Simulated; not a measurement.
A set of 12 reactions (ligand exchange), with CCSD(T)/CBS values in kJ/mol:

```csv
reaction,ΔE
`O[SiH](F)[S][GeH3]` + `CN[SiH2]Cl` → `CN([SiH2]Cl)[SiH](O)F` + `[SH][GeH3]`,-1.0
`[SiH3]C1C=N1` + `N=C(O)F` → `N=C(F)O[SiH3]` + `C1=NC1`,-74.3
`B[CH]([GeH3])C=N` + `[OH][GeH3]` → `[GeH3][O][GeH3]` + `BCC=N`,-16.1
`O[SiH](S)[SiH2][SiH3]` + `[NH2][AlH][OH]` → `[NH2][AlH][O][SiH2][SiH3]` + `O[SiH2]S`,-103.1
`O[SiH](S)[SiH2][SiH3]` + NH₃ → `N[SiH2][SiH3]` + `O[SiH2]S`,-34.9
`[AlH2][SiH2][SiH2][SiH3]` + `N[SiH2]CF` → `FC[SiH2][NH][AlH2]` + `[SiH3][SiH2][SiH3]`,-110.8
`[CH3][Al]([CH3])[CH2]Cl` + HCl → `[CH3][Al]([CH3])[Cl]` + `CCl`,-167.2
`N[SiH](Cl)O[SiH3]` + `[OH][Cd][O][SiH3]` → `[SiH3][O][Cd][O][SiH3]` + `N[SiH](O)Cl`,-1.6
`[SiH3]N[SiH2][SiH2]Cl` + H–F → `F[SiH2]N[SiH3]` + `[SiH3]Cl`,-157.5
`C[SiH](Cl)I` + `BS` → `BS[SiH](C)Cl` + HI,34.4
`CB(F)[NH][AlH2]` + `O[Si](O)(O)O` → `O[Si](O)(O)[O][AlH2]` + `CB(N)F`,-67.2
`O[SiH2]N[Si](O)(Cl)Cl` + `[NH2][AlH2]` → `O[SiH2][NH][AlH2]` + `N[Si](O)(Cl)Cl`,6.3
```

Gas-phase electronic energies from the program, PBE0-D4/def2-TZVP geometries. CCSD(T)/CBS adds triple-zeta CCSD(T) − MP2 to the extrapolated MP2 energy (def2 sets, frozen cores). This one scheme is used for every species. Functionals use def2-TZVPP. B3LYP here is the variant with VWN-RPA as its local correlation; programs differ in this. Elements past krypton have def2 core potentials. For Cd, Ge, I outer-core shells are correlated without core-valence functions, which leaves a few kJ/mol of doubt a bond. Scalar relativity is left out up to krypton. One conformer a species, not always the lowest. Close contacts that the SMILES don't draw, and that count in the energies: H···Al 2.01 Å in `[AlH2][SiH2][SiH2][SiH3]`; Al···F 2.01 Å in `FC[SiH2][NH][AlH2]`; Cl···Al 2.50 Å in `[CH3][Al]([CH3])[CH2]Cl`; Al···F 2.01 Å in `CB(F)[NH][AlH2]`.

Question: Give the mean, mean absolute and largest difference (level minus CCSD(T)/CBS, kJ/mol) for: PBE-D4, r2SCAN-D4, B3LYP-D4, ωB97X-V, ωB97M-V, B2PLYP, PBE, B3LYP, SCS-MP2/def2-TZVPP, CCSD/def2-TZVPP, MP2/def2-QZVPP, HF/CBS(def2), MP2/CBS(def2), CCSD/CBS(def2). (Best estimate.)

Answer: the program gave:
```json
{"level": "PBE-D4", "mean": "11.6", "mean absolute": "12.1", "largest": "32.4"}
{"level": "r2SCAN-D4", "mean": "1.7", "mean absolute": "2.3", "largest": "6.9"}
{"level": "B3LYP-D4", "mean": "-1.2", "mean absolute": "2.9", "largest": "-10.9"}
{"level": "ωB97X-V", "mean": "-1.7", "mean absolute": "2.4", "largest": "-10.5"}
{"level": "ωB97M-V", "mean": "-1.8", "mean absolute": "2.5", "largest": "-6.9"}
{"level": "B2PLYP", "mean": "-5.4", "mean absolute": "5.8", "largest": "-15.6"}
{"level": "PBE", "mean": "9.1", "mean absolute": "9.6", "largest": "31.1"}
{"level": "B3LYP", "mean": "-5.3", "mean absolute": "6.4", "largest": "-17.7"}
{"level": "SCS-MP2/def2-TZVPP", "mean": "-6.7", "mean absolute": "6.7", "largest": "-14.6"}
{"level": "CCSD/def2-TZVPP", "mean": "-4.6", "mean absolute": "4.6", "largest": "-7.9"}
{"level": "MP2/def2-QZVPP", "mean": "-1.9", "mean absolute": "3.0", "largest": "-7.6"}
{"level": "HF/CBS(def2)", "mean": "-21.7", "mean absolute": "22.5", "largest": "-44.5"}
{"level": "MP2/CBS(def2)", "mean": "-0.8", "mean absolute": "3.0", "largest": "-6.3"}
{"level": "CCSD/CBS(def2)", "mean": "-2.8", "mean absolute": "3.1", "largest": "-5.4"}
```

The largest T1 diagnostic in the set is 0.016, for `[OH][Cd][O][SiH3]` (customary mark 0.02).

CCSD(T)/CBS is a level of theory with its own doubt, and the functionals carry their triple-zeta basis error, so these figures describe this set and don't rank the functionals.

Wall times of runs on species here (2 to 14 atoms): PBE-D4/def2-TZVPP single point (46 runs), 0.2 to 6 s each on 2 to 4 threads, plus one NVIDIA H100 GPU for 5 of the runs; r2SCAN-D4/def2-TZVPP single point (46 runs), 0.5 to 12 s each on 2 to 4 threads, plus one NVIDIA H100 GPU for 5 of the runs; B97M-V/def2-TZVPP single point (39 runs), 0.45 to 15 s each on 2 to 4 threads, plus one NVIDIA H100 GPU for 2 of the runs; CCSD(T)/def2-QZVPP single point (14 runs), 0.75 to 77 s each on 2 to 4 threads, plus one NVIDIA H100 GPU for 5 of the runs; CCSD(T)/def2-TZVPP single point (46 runs), 0.25 s to 10 min each on 2 to 4 threads, plus one NVIDIA H100 GPU for 10 of the runs; PBE0-D4/def2-TZVP vibrational analysis (38 runs), 1.2 s to 6 min each on 2 to 4 threads, plus one NVIDIA H100 GPU for 3 of the runs. They ran on various AMD EPYC, Arm Neoverse and Intel Xeon processors (where recorded). Some hosts and some GPUs were shared, and the program was a development build.
